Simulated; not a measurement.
Cu(py)(NH2) (C5H7CuN2), 15 atoms. Hardware: 2 threads of AMD EPYC 7R13 on a shared host and a share (18 GiB) of an NVIDIA H100 80GB HBM3.

Correlated methods freeze 16 core orbitals.

Question: How many basis functions does each of these runs have, and roughly what does it cost? PBE0-D4/def2-TZVPD, charge 0 singlet, energy, from earlier orbitals; PBE0-D4/def2-TZVPD, charge -1 doublet at the geometry of the charge 0 singlet, energy; PBE-D4/def2-TZVP, charge 0 singlet, energy, from earlier orbitals; HSE06-D4/def2-TZVP, charge 1 doublet at the geometry of the charge 0 singlet, energy, from earlier orbitals; RPA@PBE/def2-TZVP, charge 0 singlet, energy, from earlier orbitals; HSE06-D4/def2-TZVP, charge 0 singlet, energy, from earlier orbitals; PBE-D4/def2-TZVPD, charge 0 singlet, energy, from earlier orbitals; PBE-D4/def2-TZVP, charge 1 doublet at the geometry of the charge 0 singlet, energy, from earlier orbitals; CCSD(T)/def2-SVP, charge 0 singlet, energy, from earlier orbitals; PBE-D4/def2-TZVPD, charge -1 doublet at the geometry of the charge 0 singlet, energy, from earlier orbitals; MP2/def2-TZVP, charge 0 singlet, energy, from earlier orbitals; r2SCAN-D4/def2-TZVP, charge 0 singlet, energy, from earlier orbitals.

Answer: Other jobs shared the machine, so times can vary by a factor of up to 3.

| run | functions | fitting or Cholesky vectors | wall time | peak host memory (GiB) |
| --- | --- | --- | --- | --- |
| HSE06-D4/def2-TZVP, charge 0 singlet, energy, from earlier orbitals | 304 | 2060 | 11 s | 0.86 |
| r2SCAN-D4/def2-TZVP, charge 0 singlet, energy, from earlier orbitals | 304 | 1971 | 12 s | 0.87 |
| PBE-D4/def2-TZVP, charge 0 singlet, energy, from earlier orbitals | 304 | 1971 | 12 s | 0.84 |
| PBE-D4/def2-TZVP, charge 1 doublet at the geometry of the charge 0 singlet, energy, from earlier orbitals | 304 | 1971 | 14 s | 0.89 |
| PBE-D4/def2-TZVPD, charge 0 singlet, energy, from earlier orbitals | 370 | 2054 | 15 s | 0.88 |
| HSE06-D4/def2-TZVP, charge 1 doublet at the geometry of the charge 0 singlet, energy, from earlier orbitals | 304 | 2060 | 15 s | 0.94 |
| CCSD(T)/def2-SVP, charge 0 singlet, energy, from earlier orbitals | 164 | 1723 | 16 s | 0.85 |
| MP2/def2-TZVP, charge 0 singlet, energy, from earlier orbitals | 304 | 2209 | 16 s | 0.85 |
| PBE0-D4/def2-TZVPD, charge 0 singlet, energy, from earlier orbitals | 370 | 2133 | 16 s | 0.88 |
| PBE-D4/def2-TZVPD, charge -1 doublet at the geometry of the charge 0 singlet, energy, from earlier orbitals | 370 | 2054 | 16 s | 0.99 |
| RPA@PBE/def2-TZVP, charge 0 singlet, energy, from earlier orbitals | 304 | 2209 | 18 s | 1.5 |
| PBE0-D4/def2-TZVPD, charge -1 doublet at the geometry of the charge 0 singlet, energy | 370 | 2133 | 20 s | 1 |
